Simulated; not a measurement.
Question: The mean radii <r> (bohr) of the occupied orbitals of an atom or ion are listed with their occupations. All-electron calculation, scalar-relativistic Kohn-Sham, BLYP, spin-polarised, spherical densities, finite nucleus; Fermi nuclear charge, rms radius of each element as measured or else 0.836 A^(1/3) + 0.57 fm. Program: a radial shooting solver on a logarithmic mesh with Libxc functionals.

orbital  occ.      <r>
1s up       1  0.01143
1s down     1  0.01143
2s up       1  0.04790
2s down     1  0.04790
2p up       3  0.04633
2p down     3  0.04633
3s up       1   0.1240
3s down     1   0.1240
3p up       3   0.1311
3p down     3   0.1311
3d up       5   0.1200
3d down     5   0.1200
4s up       1   0.2649
4s down     1   0.2649
4p up       3   0.2901
4p down     3   0.2901
4d up       5   0.2987
4d down     5   0.2986
4f up       7   0.2854
4f down     7   0.2852
5s up       1   0.5174
5s down     1   0.5166
5p up       3   0.5748
5p down     3   0.5743
5d up       5   0.6252
5d down     2   0.6253

Name the element and its charge. Open shells, if any, are filled with parallel spins first.

Answer: Z = 103, lawrencium, charge +28: Lr28+ in [Xe] 4f14 5d7. The 1s radius gives Z: for a bare nucleus <r> = (2 gamma + 1)/(2Z) with gamma = sqrt(1 - (Z/c)^2), 0.01126 bohr for Z = 103, and screening makes it slightly larger (0.01143 here). The occupations add up to 75, and the charge is Z minus that.

Timing: the run behind this took 0.28 s of wall time on one thread (processor not recorded).
